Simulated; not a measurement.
`FBC(F)Cl` + H₂O → `OBC(F)Cl` + H–F at 700 K and 1 bar (formal hydrolysis of a B–F bond).

Isolated molecules relaxed with PBE0-D4/def2-TZVP; ΔE leaves out vibrations. CCSD(T)/CBS adds triple-zeta CCSD(T) − MP2 to the extrapolated MP2 energy (def2 sets, frozen cores). This one scheme is used for every species. Each species was taken in one conformer, which may not be the lowest.

| species | CCSD(T)/CBS energy (Eh) | H − E (kJ/mol) | S (J/(mol·K)) |
| --- | --- | --- | --- |
| `FBC(F)Cl` | -723.44862 | 153.2 | 404.3 |
| H₂O | -76.37941 | 80.5 | 218.4 |
| `OBC(F)Cl` | -699.43644 | 191.1 | 411.5 |
| H–F | -100.39570 | 45.2 | 198.5 |

H − E and S are ideal-gas, rigid-rotor, harmonic terms from PBE0-D4/def2-TZVP, for one conformer and one mirror image of each species. 1 Eh = 2625.50 kJ/mol, R = 8.31446 J/(mol·K).

By hand: ΔE, ΔH, ΔS and ΔG.

ΔE = (-699.43644) + (-100.39570) − (-723.44862) − (-76.37941) = -0.00411 Eh = -10.8 kJ/mol. Δ(H − E) = 191.1 + 45.2 − 153.2 − 80.5 = 2.6, so ΔH = -8.2 kJ/mol. ΔS = 411.5 + 198.5 − 404.3 − 218.4 = -12.7 J/(mol·K). ΔG = -8.2 − 700 × (-12.7)/1000 = 0.7 kJ/mol.

By hand: the equilibrium constant, and the temperature at which ΔG would vanish if ΔH and ΔS stayed fixed.

log₁₀ K = −ΔG/(RT ln 10) = -0.1. ΔG = 0 at ΔH/ΔS = 646 K, though so small a ΔH makes that figure unsure.

TΔS isn't small against ΔH here. The sign of ΔG lies within the doubt. A doubt of 5 kJ/mol in ΔE shifts log₁₀ K by 0.4 here. Other conformers and mirror images would add mixing entropy, several J/(mol·K) or more a flexible species. These are equilibria of isolated gas molecules and say nothing of rates. Largest T1 diagnostic: 0.013 (customary marks: 0.02 for closed shells, 0.045 for open ones).

Wall times of runs on species here (2 to 8 atoms): PBE0-D4/def2-TZVP relaxation (4 runs), 0.76 to 43 s each; PBE0-D4/def2-TZVP vibrational analysis (4 runs), 0.8 s to 2.3 min each. They ran on 2 threads of Arm Neoverse V1 (where recorded). Some hosts were shared, so the times are rough. The program was a development build.
